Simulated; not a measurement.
Reactions of CH$_{7}$BSi (`BC[SiH3]`).

Program: an electronic-structure code. Geometries: PBE0-D4/def2-TZVP. ΔE: electronic, gas phase. CCSD(T)/CBS is the MP2 limit (def2-TZVPP, def2-QZVPP) plus CCSD(T) − MP2 in def2-TZVPP, frozen cores. This one scheme is used for every species, atoms too. Functionals use def2-TZVPP. B3LYP here is the variant with VWN-RPA as its local correlation; programs differ in this. No spin–orbit coupling; open shells (•) take unrestricted orbitals. Spin–orbit coupling would lower the free atoms: a little for B, C, Si. For Br, Ga, Ge outer-core shells are correlated without core-valence functions, so the limit isn't a true one: a few kJ/mol of doubt a bond, and 10 to 20 or more in all where bonds break to atoms. Scalar relativity is left out up to krypton. Each species was taken in one conformer, which may not be the lowest.

```json
{"reaction": "`BC[SiH3]` + `F[SiH2][GaH2]` → `[BH2][GaH2]` + `F[SiH2]C[SiH3]`", "B3LYP-D4 (kJ/mol)": "31", "CCSD(T)/CBS(def2) (kJ/mol)": "24"}
{"reaction": "`BC[SiH3]` → B• + C• + 7 H• + Si•", "B3LYP-D4 (kJ/mol)": "3373", "CCSD(T)/CBS(def2) (kJ/mol)": "3354"}
{"reaction": "`BC[SiH3]` + `[SiH3][CH2][GeH2][PH2]` → `[BH2][GeH2][PH2]` + `[SiH3]CC[SiH3]`", "B3LYP-D4 (kJ/mol)": "80", "CCSD(T)/CBS(def2) (kJ/mol)": "84"}
{"reaction": "`BC[SiH3]` + `CC(N)F` → `BNC(C)F` + `C[SiH3]`", "B3LYP-D4 (kJ/mol)": "-124", "CCSD(T)/CBS(def2) (kJ/mol)": "-121"}
{"reaction": "`BC[SiH3]` + `CCC(C)CO` → `BC[SiH2]CC` + `CCCO`", "B3LYP-D4 (kJ/mol)": "-32", "CCSD(T)/CBS(def2) (kJ/mol)": "-28"}
{"reaction": "`BC[SiH3]` + `[OH][GaH][F]` → `[F][GaH][O][SiH3]` + `BC`", "B3LYP-D4 (kJ/mol)": "-94", "CCSD(T)/CBS(def2) (kJ/mol)": "-90"}
{"reaction": "`BC[SiH3]` + `F[CH]([GeH3])Br` → `B[CH]([GeH3])Br` + `FC[SiH3]`", "B3LYP-D4 (kJ/mol)": "14", "CCSD(T)/CBS(def2) (kJ/mol)": "12"}
{"reaction": "`BC[SiH3]` + `CN[SiH2]F` → `CN([SiH3])[SiH2]F` + `BC`", "B3LYP-D4 (kJ/mol)": "-38", "CCSD(T)/CBS(def2) (kJ/mol)": "-37"}
{"reaction": "`BC[SiH3]` + H₂O → `BO` + `C[SiH3]`", "B3LYP-D4 (kJ/mol)": "-130", "CCSD(T)/CBS(def2) (kJ/mol)": "-121"}
{"reaction": "`BC[SiH3]` + `ClC1=C(Br)C1` → `[SiH3]C1=C(Br)C1` + `BCCl`", "B3LYP-D4 (kJ/mol)": "-8", "CCSD(T)/CBS(def2) (kJ/mol)": "-10"}
```

Largest T1 diagnostic: 0.015, for `[OH][GaH][F]`.

Wall times of runs on species here (3 to 18 atoms): PBE0-D4/def2-TZVPP single point (26 runs), 0.2 to 5.5 s each on 2 to 4 threads, plus one NVIDIA H100 GPU for one of the runs; CCSD(T)/def2-QZVPP single point (3 runs), 1.4 to 37 s each on 2 threads, plus one NVIDIA H100 GPU for one of the runs; PBE0-D4/def2-TZVP relaxation (26 runs), 0.8 to 67 s each on 2 to 4 threads, plus one NVIDIA H100 GPU for 2 of the runs; PBE0-D4/def2-TZVP vibrational analysis (19 runs), 0.8 s to 3.2 min each on 2 to 4 threads, plus one NVIDIA H100 GPU for one of the runs. They ran on various AMD EPYC, Arm Neoverse and Intel Xeon processors (where recorded). Some hosts and some GPUs were shared, and the program was a development build.
